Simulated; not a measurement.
C₁₂H₈I₂, relaxed as a singlet with RKS r2SCAN-D4/def2-SVP, starting from the GFN2-xTB geometry. Force threshold 0.03 eV/Å.

In the def2 sets I takes a core potential; there is no spin–orbit coupling.

Start:

Cartesian coordinates in Å:
```
I 1.5402 2.6373 -0.3363
C 1.5221 -1.8832 -2.5619
C 0.5773 -0.9253 -2.8871
C -0.0280 -0.1867 -1.8875
C 0.2947 -0.3968 -0.5507
C 1.2452 -1.3629 -0.2454
C 1.8616 -2.1017 -1.2384
I 1.8000 -1.7081 1.7737
C -0.0099 1.7087 0.7767
C -0.6325 2.4285 1.7805
C -1.6369 1.8357 2.5252
C -2.0147 0.5298 2.2639
C -1.3848 -0.1823 1.2608
C -0.3708 0.3957 0.5032
H 2.0029 -2.4604 -3.3364
H 0.3131 -0.7517 -3.9189
H -0.7633 0.5658 -2.1334
H 2.6048 -2.8411 -0.9819
H -0.3326 3.4447 1.9848
H -2.1205 2.3942 3.3121
H -2.7944 0.0621 2.8450
H -1.6731 -1.2023 1.0520
```

| step | energy (eV) | largest force component (eV/Å) | SCF passes |
| --- | --- | --- | --- |
| 1 | -28765.9097 | 0.627 | 22 |
| 2 | -28766.0051 | 0.222 | 21 |
| 3 | -28766.0150 | 0.039 | 21 |
| 4 | -28766.0170 | 0.032 | 22 |
| 5 | -28766.0179 | 0.023 | 22 |
| 6 | -28766.0195 | 0.034 | 21 |
| 7 | -28766.0205 | 0.043 | 21 |
| 8 | -28766.0215 | 0.042 | 21 |
| 9 | -28766.0219 | 0.031 | 21 |
| 10 | -28766.0219 | 0.040 | 22 |
| 11 | -28766.0221 | 0.013 | 23 |

Force components are those of the run's own axes.

End:

Cartesian coordinates in Å:
```
I 1.759 2.558 -0.069
C 1.520 -1.909 -2.596
C 0.474 -1.031 -2.892
C -0.119 -0.291 -1.869
C 0.318 -0.405 -0.537
C 1.368 -1.299 -0.265
C 1.971 -2.046 -1.281
I 2.084 -1.535 1.716
C 0.079 1.687 0.884
C -0.574 2.419 1.881
C -1.680 1.865 2.529
C -2.131 0.589 2.181
C -1.470 -0.132 1.187
C -0.350 0.398 0.522
H 1.994 -2.494 -3.390
H 0.119 -0.922 -3.920
H -0.935 0.404 -2.090
H 2.788 -2.732 -1.045
H -0.218 3.416 2.149
H -2.189 2.440 3.308
H -2.998 0.154 2.685
H -1.812 -1.135 0.911
```

By distances, no bond broke or formed. The bond that changes most is C9–C14, from 1.39 to 1.41 Å (atoms count from 1).

The force fell under the threshold at step 5, but the optimiser went on and released 0.004 eV more. No frequencies were taken in this run, so the end may be a saddle point.

Hardware: 4 threads of Arm Neoverse V2 on a shared host. Wall time 1.7 min.
